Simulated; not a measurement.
Task: Predict a relaxed structure of MoCp2(C2H4) (C12H14Mo), charge 0, singlet, at PBE-D4/def2-SVP.

Result: 
Cartesian coordinates in Å:
```
Mo -0.0173 -0.0362 0.0041
C 0.4342 -2.1048 0.7662
C 0.6950 -1.1772 1.8470
C 1.8019 -0.3775 1.4258
C 2.2025 -0.7845 0.1091
C 1.3525 -1.8440 -0.3225
H -0.2947 -2.9201 0.7981
H 0.2237 -1.1670 2.8362
H 2.2672 0.4200 2.0147
H 3.0217 -0.3517 -0.4748
H 1.4431 -2.4086 -1.2576
C -1.5975 0.8245 -1.4827
C -2.0449 1.1311 -0.1540
C -2.2396 -0.0881 0.5583
C -1.9312 -1.1586 -0.3669
C -1.5073 -0.5939 -1.6310
H -1.3600 1.5586 -2.2600
H -2.2051 2.1353 0.2525
H -2.6378 -0.1904 1.5743
H -2.0655 -2.2259 -0.1667
H -1.2799 -1.1379 -2.5546
C 0.6390 2.0793 0.4308
C 1.0991 1.7074 -0.8904
H -0.1766 2.8129 0.5244
H 1.3728 2.1911 1.2440
H 2.1748 1.5368 -1.0513
H 0.6301 2.1692 -1.7729
```
Point group C2 (tolerance 0.1 Å). The metal has 12 neighbours: C 2.25 Å, C 2.28 Å, C 2.33 Å, C 2.34 Å, C 2.29 Å, C 2.33 Å, C 2.34 Å, C 2.29 Å, C 2.25 Å, C 2.28 Å, C 2.26 Å, C 2.26 Å. This is one stationary point.

In the def2 sets Mo takes a core potential; there is no spin–orbit coupling. The relaxation made no stability test and no search for a lower SCF solution.

Run time: the PBE-D4/def2-SVP relaxation behind this (27 atoms in its input) needed 41 s (wall time) on one NVIDIA H100 GPU, with 2 threads of AMD EPYC 7R13. The host and GPU were shared, so the time is rough. The program was a development build.
